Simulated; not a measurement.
Reactions of `CO[SiH](F)[Se]C`.

Gas-phase electronic energies from the program, PBE0-D4/def2-TZVP geometries. CBS: MP2 limit from def2 TZ/QZ plus the TZ coupled-cluster correction, frozen cores. This one scheme is used for every species. Functionals use def2-TZVPP. Triplets are unrestricted, without spin–orbit coupling. Elements past krypton have def2 core potentials. For In, Se outer-core shells are correlated without core-valence functions, which leaves a few kJ/mol of doubt a bond. Scalar relativity is left out up to krypton. One conformer a species, not always the lowest. Close contacts that the SMILES don't draw, and that count in the energies: O···B 1.75 Å in `BC(C)=O`.

| reaction | ωB97M-V (eV) | CCSD/CBS(def2) (eV) | MP2/CBS(def2) (eV) | ωB97X-V (eV) | CCSD(T)/CBS(def2) (eV) |
| --- | --- | --- | --- | --- | --- |
| `CO[SiH](F)[Se]C` + H₂O → `C[Se][SiH](O)F` + CH₃OH | -0.04 | 0.00 | 0.02 | -0.04 | 0.01 |
| `CO[SiH](F)[Se]C` + `O[Si]Cl` → `C[Se][SiH](O)F` + `CO[Si]Cl` | -0.09 | -0.08 | -0.10 | -0.09 | -0.08 |
| `CO[SiH](F)[Se]C` + SiH₄ → `CO[SiH](F)[SiH3]` + `C[SeH]` | 0.79 | 0.78 | 0.90 | 0.72 | 0.79 |
| `CO[SiH](F)[Se]C` + `BC(C)=O` → `B[SiH](F)OC` + `C[Se]C(C)=O` | 1.08 | 0.97 | 1.07 | 0.98 | 0.99 |
| `CO[SiH](F)[Se]C` + HCl → `C[Se][SiH](F)Cl` + CH₃OH | 0.08 | 0.11 | 0.06 | 0.09 | 0.10 |
| `CO[SiH](F)[Se]C` + `[F][InH][F]` → `C[Se][In]([F])[F]` + `CO[SiH2]F` | -0.30 | -0.40 | -0.40 | -0.32 | -0.38 |
| `CO[SiH](F)[Se]C` + CH₃OH → `CO[SiH](F)OC` + `C[SeH]` | -0.63 | -0.63 | -0.54 | -0.64 | -0.59 |
| `CO[SiH](F)[Se]C` + `COB(Cl)Cl` → `C[Se]B(Cl)Cl` + `CO[SiH](F)OC` | 0.09 | 0.04 | 0.00 | 0.08 | 0.03 |
| `CO[SiH](F)[Se]C` + `CCCCl` → `CCC(C)Cl` + `C[Se][SiH](O)F` | -0.73 | -0.74 | -0.83 | -0.69 | -0.76 |
| `CO[SiH](F)[Se]C` → `[CH2]` (triplet) + `C[Se][SiH](O)F` | 3.93 | 3.78 | 3.97 | 4.04 | 3.89 |

Largest T1 diagnostic: 0.017, for `BC(C)=O`.

Wall times of runs on species here (2 to 14 atoms): PBE0-D4/def2-TZVPP single point (23 runs), 0.2 to 7 s each on 2 to 4 threads, plus one NVIDIA H100 GPU for 2 of the runs; PBE0-D4/def2-TZVP vibrational analysis (19 runs), 0.8 s to 5.1 min each on 2 to 4 threads. They ran on various AMD EPYC and Arm Neoverse processors (where recorded). Some hosts and some GPUs were shared, and the program was a development build.
